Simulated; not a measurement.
Computed with an electronic-structure code on PBE0-D4/def2-TZVP structures; ΔE is electronic, products minus reactants. CBS: MP2 limit from def2 TZ/QZ plus the TZ coupled-cluster correction, frozen cores. DFT in def2-TZVPP. B3LYP here is the variant with VWN-RPA as its local correlation; programs differ in this. For Se outer-core shells are correlated without core-valence functions, which leaves a few kJ/mol of doubt a bond. Scalar relativity is left out up to krypton. One conformer a species, not always the lowest.

Consider the cleavage of the Si–Si bond: `CN[SiH2][SiH3]` + `[SiH3]C[SeH]` → `[SiH3]C[Se][SiH3]` + `CN[SiH3]`.

| level | ΔE (eV) |
| --- | --- |
| PBE-D4 | -0.51 |
| B3LYP-D4 | -0.61 |
| ωB97X-V | -0.60 |
| ωB97M-V | -0.66 |
| r2SCAN | -0.58 |
| PBE0 | -0.54 |
| MP2/def2-TZVPP | -0.72 |
| MP2/def2-QZVPP | -0.75 |

**Question.** What does CCSD(T)/CBS give? (Estimate.)

**Answer.** The program gave: -0.65 eV. The listed levels differ from it by 0.14, 0.04, 0.05, -0.01, 0.07, 0.11, -0.07, -0.10 eV.

Largest T1 diagnostic among the species: 0.012.

From PBE to PBE0 (25 % exact exchange), in def2-TZVPP and without D4, ΔE moves by −0.05 eV. The D4 term adds −0.03 eV with B3LYP and −0.02 eV with PBE0; it sums over pairs of atoms, weighted by their polarisabilities, and B3LYP, whose exchange is more repulsive, gets the larger term.

CCSD(T)/CBS has its own doubt, a few kJ/mol and more with outer-core shells, so smaller differences from it don't rank the levels.

Wall-clock times of runs on species here (9 to 13 atoms): PBE-D4/def2-TZVPP single point (4 runs), 1.5 to 4.6 s each; wB97X-V/def2-TZVPP single point (4 runs), 4 to 12 s each; MP2/def2-QZVPP single point (4 runs), 13 to 35 s each; PBE0-D4/def2-TZVP vibrational analysis (3 runs), 86 s to 2.8 min each. They ran on 2 to 4 threads of AMD EPYC 7B13 or Arm Neoverse V1 (where recorded). Some hosts were shared with other jobs. The program was a development build.
